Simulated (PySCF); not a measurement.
Stepwise substitution at one centre (In N(CH3)2-C2H5). All species are isolated molecules in the gas phase. One relaxed conformer stands for each flexible species; it need not be the lowest. Strings in code marks are SMILES.

The numbers are results of PBE-D3(BJ)/def2-TZVP // PBE-D3(BJ)/def2-SVP (PySCF), not measurements. Excitations are Tamm–Dancoff values on a coarser integration grid. The basis has no diffuse functions, so Rydberg states are missing or too high.

| species | T1 excitation (TDA) (eV) | S1 excitation (TDA) (eV) | HOMO–LUMO gap (eV) |
|---|---|---|---|
| 1 of 3 N(CH3)2 replaced by C2H5 | 2.76 | 3.01 | 2.89 |
| 2 of 3 N(CH3)2 replaced by C2H5 | 2.74 | [?] | 3.04 |
| 3 of 3 N(CH3)2 replaced by C2H5 | 3.52 | [?] | 3.64 |

### Question
What belongs in the gaps?

### Answer

- 2 of 3 N(CH3)2 replaced by C2H5, S1 excitation (TDA) (eV): 3.47
- 3 of 3 N(CH3)2 replaced by C2H5, S1 excitation (TDA) (eV): 3.71
